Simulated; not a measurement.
cis-V(NH3)2(acac)2 (C₁₀H₂₀N₂O₄V). Total charge 0; quartet. Geometry PBE-D4/def2-SVP; atoms count from 1.

```
atom   x (Å)   y (Å)   z (Å)
  C1  -2.190   0.669   1.154
  C2  -3.680   0.404   1.109
  C3  -1.710   1.867   1.739
  C4  -0.356   2.283   1.785
  C5   0.004   3.613   2.410
  C6   0.698  -2.403  -1.503
  C7   0.795  -3.892  -1.755
  C8   0.662  -1.502  -2.596
  C9   0.537  -0.093  -2.506
 C10   0.426   0.729  -3.772
 N11   0.542  -1.166   2.409
 N12   2.719   0.031   0.257
 O13  -1.453  -0.251   0.627
 O14   0.634   1.606   1.305
 O15   0.643  -2.049  -0.262
 O16   0.501   0.584  -1.407
 V17   0.529  -0.184   0.432
 H18   0.536  -2.175   2.197
 H19  -0.358  -0.947   2.859
 H20   1.279  -0.988   3.102
 H21   3.369  -0.631   0.699
 H22   2.917   0.972   0.627
 H23   2.940   0.049  -0.749
 H24  -4.269   1.150   1.676
 H25  -4.024   0.409   0.053
 H26  -3.895  -0.612   1.501
 H27  -2.459   2.551   2.165
 H28  -0.865   4.124   2.866
 H29   0.445   4.283   1.640
 H30   0.787   3.470   3.186
 H31   0.921  -4.140  -2.826
 H32   1.644  -4.322  -1.181
 H33  -0.123  -4.396  -1.380
 H34   0.697  -1.937  -3.605
 H35   0.586   0.133  -4.690
 H36   1.153   1.567  -3.744
 H37  -0.582   1.195  -3.822
```

Single mean-field runs in def2-TZVP are fitted with def2-universal-jkfit. Another isomer (quartet) lies 0.13 eV lower at PBE0-D4/def2-TZVP; other spin states weren't run for this one.

(1) Estimate the Mulliken populations of the heavy atoms from the PBE0/def2-TZVP orbitals of the program.

(2) Where does the spin sit?

(3) And the Mayer bond orders between heavy atoms (over 0.3)?

Results:

(1) 
| atom | charge (e) | spin (α − β) | d electrons |
| --- | --- | --- | --- |
| C1 | 0.41 | 0.09 | – |
| C2 | -0.38 | -0.01 | – |
| C3 | -0.49 | -0.02 | – |
| C4 | 0.42 | 0.10 | – |
| C5 | -0.40 | -0.01 | – |
| C6 | 0.42 | 0.10 | – |
| C7 | -0.40 | -0.01 | – |
| C8 | -0.49 | -0.02 | – |
| C9 | 0.41 | 0.09 | – |
| C10 | -0.38 | -0.01 | – |
| N11 | -0.65 | -0.05 | – |
| N12 | -0.65 | -0.05 | – |
| O13 | -0.44 | -0.04 | – |
| O14 | -0.47 | -0.06 | – |
| O15 | -0.47 | -0.06 | – |
| O16 | -0.44 | -0.05 | – |
| V17 | 0.70 | 2.91 | 3.60 |
Mulliken values depend strongly on the basis.

(2) Summed by element: C 0.31, N -0.09, O -0.20, V 2.91, H 0.07, of 3 unpaired in all. Largest on single atoms: V17 2.91, C4 0.10, C6 0.10.

(3) O13–V17 0.54 (1.99 Å); O14–V17 0.49 (1.99 Å); O15–V17 0.49 (1.99 Å); O16–V17 0.54 (1.99 Å); C1–C2 0.98 (1.51 Å); C1–C3 1.37 (1.42 Å); C1–O13 1.36 (1.29 Å); C3–C4 1.38 (1.42 Å); C4–C5 0.97 (1.51 Å); C4–O14 1.40 (1.29 Å); C6–C7 0.97 (1.51 Å); C6–C8 1.38 (1.42 Å); C6–O15 1.40 (1.29 Å); C8–C9 1.37 (1.42 Å); C9–C10 0.98 (1.51 Å); C9–O16 1.36 (1.29 Å).
